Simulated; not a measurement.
Input:

Input:
```yaml
crystal:
  periodic: [false, false, false]
  atoms:
    - {symbol: B, position_ang: [-0.80130280, 0.03717200, -0.01324711]}
    - {symbol: N, position_ang: [0.63022564, -0.02923583, 0.01041887]}
    - {symbol: H, position_ang: [-1.44493786, -0.80676648, 0.54991677]}
    - {symbol: H, position_ang: [-1.34513778, 0.93619658, -0.59604221]}
    - {symbol: H, position_ang: [1.20992710, 0.53957348, 0.63517377]}
    - {symbol: H, position_ang: [1.17508306, -0.65021282, -0.59574486]}
basis:
  gaussian:
    orbitals: def2-TZVPD
hamiltonian:
  xc: {name: CAM-B3LYP}
total_charge: 1
magnetization: {spin_polarized: true, initial_magnetization: 1}
output: {forces: true}
```

**Question.** What final total energy does it print?

**Answer.** -81.63870 Eh (CAM-B3LYP/def2-TZVPD). The basis has 110 functions.
